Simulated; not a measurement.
Spin states of NbH3, started trigonal planar. Each multiplicity (1, 3) was relaxed separately, from its own r2SCANh/def2-TZVP with def2 ECPs geometry; that of the singlet:

```xyz
4

Nb    -0.0019    -0.0030     0.0042
H      1.7593     0.0529     0.0074
H     -0.8949     1.5162     0.0096
H     -0.8625    -1.5660    -0.0212
```

Charge 0. Energies are electronic, without zero-point terms. Only these multiplicities were tried. The multiplicity alone is fixed; the spatial state is the one that the search reached.

Results with CCSD(T)/def2-TZVP with def2 ECPs (restricted for the singlet, unrestricted otherwise):

```csv
state,ΔE (kcal/mol),<S²> of the reference,point group,bonding,Hessian
singlet,14.1,0.00,D3h,"same bonds, trigonal planar",minimum
triplet,0.0,2.03,C3v,"same bonds, slightly pyramidal",minimum
```

- singlet: distances Nb1–H2 1.766 Å, Nb1–H3 1.766 Å, Nb1–H4 1.766 Å; angles at Nb1 120, 120, 120°.
- triplet: distances Nb1–H2 1.788 Å, Nb1–H3 1.788 Å, Nb1–H4 1.788 Å; angles at Nb1 119, 119, 119°.

Frozen orbitals beyond the core potentials: 0. Spin–orbit coupling is left out, which matters for heavy atoms.
singlet: The log notes that the restricted HF determinant, a minimum among restricted ones, is lowered by spin polarisation, as is common in HF with low-lying triplets, stretched bonds or diradicals.
singlet: A triplet lies lower and the symmetry allows degenerate orbitals, so this restricted singlet may rest on one determinant of a state that needs two.
